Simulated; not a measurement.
Reactions of CH5AlBF, SMILES `C[BH][AlH][F]`.

Isolated molecules relaxed with PBE0-D4/def2-TZVP; ΔE leaves out vibrations. CBS: MP2 limit from def2 TZ/QZ plus the TZ coupled-cluster correction, frozen cores. This one scheme is used for every species. DFT in def2-TZVPP. B3LYP here is the variant with VWN-RPA as its local correlation; programs differ in this. For Br outer-core shells are correlated without core-valence functions, which leaves a few kJ/mol of doubt a bond. Scalar relativity is left out up to krypton. Each species was taken in one conformer, which may not be the lowest. Close contacts that the SMILES don't draw, and that count in the energies: Al···F 2.14 Å in `FC[BH][AlH2]`; Cl···B 2.39 Å in `CBC(F)Cl`.

```csv
reaction,r2SCAN-D4 (kcal/mol),B3LYP-D4 (kcal/mol),B2PLYP (kcal/mol),CCSD(T)/CBS(def2) (kcal/mol)
`C[BH][AlH][F]` + `CC(C)N` → `CC(C)[NH][AlH][F]` + `BC`,-31.1,-31.3,-31.7,-30.8
`C[BH][AlH][F]` → `FC[BH][AlH2]`,61.7,62.8,64.5,64.6
`C[BH][AlH][F]` + `N[SiH3]` → `CBN[SiH3]` + `[F][AlH2]`,-40.6,-41.1,-41.0,-40.6
`C[BH][AlH][F]` + H–F → `F[BH][AlH][F]` + CH₄,-32.9,-33.8,-34.2,-31.3
`C[BH][AlH][F]` + ethanol → `CBOCC` + `[F][AlH2]`,-45.2,-45.7,-46.2,-44.9
`C[BH][AlH][F]` + HBr → `[F][AlH][Br]` + `BC`,-47.5,-46.2,-47.6,-47.3
`C[BH][AlH][F]` + silanol → `O[SiH2][AlH][F]` + `BC`,-6.2,-5.9,-5.4,-5.3
`C[BH][AlH][F]` + `C[SiH3]` → `C[BH][AlH][SiH2]C` + H–F,45.0,46.3,48.3,45.1
`C[BH][AlH][F]` + `O=C(O)O` → `CBOC(=O)O` + `[F][AlH2]`,-35.8,-36.5,-37.1,-36.1
`C[BH][AlH][F]` + `FCCl` → `CBC(F)Cl` + `[F][AlH2]`,-12.7,-11.5,-11.3,-11.1
```

Largest T1 diagnostic: 0.014, for `CBOC(=O)O`.

Wall-clock times of runs on species here (2 to 15 atoms): PBE0-D4/def2-TZVPP single point (23 runs), 0.15 to 22 s each on 2 to 4 threads, plus one NVIDIA H100 GPU for one of the runs; PBE0-D4/def2-TZVP vibrational analysis (19 runs), 1.2 s to 5 min each on 2 to 4 threads. They ran on various AMD EPYC, Arm Neoverse and Intel Xeon processors (where recorded). Some hosts and some GPUs were shared, and the program was a development build.
